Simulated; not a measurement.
Species: Sg3+. Configuration: [Rn] 5f14 6d2 6f1 (not the ground configuration). Method: scalar-relativistic Kohn-Sham, LDA (Slater exchange, Perdew-Wang correlation), spin-polarised, spherical densities, finite nucleus; open shells are filled with parallel spins first (spin-orbit coupling, left out, can overturn this in heavy ions); Fermi nuclear charge, rms radius 5.97 fm (estimated from 0.836 A^(1/3) + 0.57 fm); computed with a radial shooting solver on a logarithmic mesh with Libxc functionals.

Local quantities along the radius. ELF = 1/(1 + alpha^2) is the electron localisation function; alpha = (tau - tau_W)/tau_unif compares the Pauli kinetic energy density with that of the uniform gas (summed over spins); 4 pi r^2 rho is in e/bohr; r v_xc is r times the local exchange-correlation potential of spin up (hartree bohr); s = |grad rho|/(2 (3 pi^2)^(1/3) rho^(4/3)) is the reduced gradient. tau is taken from the large components.

| r (bohr) | ELF | alpha | 4 pi r^2 rho | r v_xc | s |
|---|---|---|---|---|---|
| 0.0007746 | 1.000 | 0.01583 | 36.62 | -0.1294 | 1.073 |
| 0.001067 | 1.000 | 0.01971 | 51.96 | -0.1617 | 0.9314 |
| 0.001481 | 0.999 | 0.02587 | 72.33 | -0.2015 | 0.8254 |
| 0.002039 | 0.999 | 0.03585 | 96.35 | -0.2467 | 0.7567 |
| 0.002808 | 0.997 | 0.05373 | 122.4 | -0.2973 | 0.7195 |
| 0.003898 | 0.992 | 0.09033 | 146.5 | -0.3523 | 0.7127 |
| 0.005369 | 0.972 | 0.1700 | 160.6 | -0.4042 | 0.7346 |
| 0.007453 | 0.879 | 0.3711 | 159.5 | -0.4502 | 0.7715 |
| 0.01026 | 0.594 | 0.8270 | 146.2 | -0.4869 | 0.7593 |
| 0.01425 | 0.343 | 1.383 | 138.6 | -0.5340 | 0.5686 |
| 0.01962 | 0.440 | 1.127 | 160.1 | -0.6239 | 0.3236 |
| 0.02724 | 0.703 | 0.6504 | 203.9 | -0.7549 | 0.3045 |
| 0.03751 | 0.722 | 0.6200 | 215.2 | -0.8560 | 0.4250 |
| 0.05165 | 0.433 | 1.145 | 181.1 | -0.9009 | 0.4555 |
| 0.0717 | 0.428 | 1.157 | 183.5 | -1.011 | 0.2156 |
| 0.09875 | 0.693 | 0.6654 | 215.4 | -1.188 | 0.2767 |
| 0.1371 | 0.463 | 1.077 | 165.7 | -1.219 | 0.4259 |
| 0.1888 | 0.433 | 1.145 | 148.9 | -1.313 | 0.1697 |
| 0.2621 | 0.707 | 0.6432 | 155.6 | -1.492 | 0.3245 |
| 0.3609 | 0.366 | 1.317 | 81.69 | -1.350 | 0.5219 |
| 0.501 | 0.517 | 0.9656 | 63.32 | -1.396 | 0.2136 |
| 0.6899 | 0.604 | 0.8091 | 53.11 | -1.476 | 0.3899 |
| 0.9501 | 0.464 | 1.075 | 29.32 | -1.369 | 0.4949 |
| 1.319 | 0.528 | 0.9446 | 14.37 | -1.254 | 0.6471 |
| 1.816 | 0.383 | 1.270 | 4.989 | -1.056 | 1.085 |
| 2.521 | 0.093 | 3.129 | 1.209 | -0.8108 | 1.602 |
| 3.472 | 0.028 | 5.921 | 0.4313 | -0.6762 | 1.403 |
| 4.82 | 0.017 | 7.545 | 0.1983 | -0.5989 | 1.953 |
| 6.638 | 0.004 | 16.32 | 0.04354 | -0.4200 | 4.919 |
| 9.215 | 0.000 | 96.58 | 0.002171 | -0.1863 | 19.22 |

On this mesh the ELF has minima near r = 0.014, 0.061, 0.16, 0.42, 0.95 bohr, which separate the shells, and maxima near 0.032 (0.75), 0.099 (0.69), 0.26 (0.71), 0.59 (0.64), 1.3 (0.53).

Cost: the calculation behind this took 0.51 s of wall time on one thread (processor not recorded).
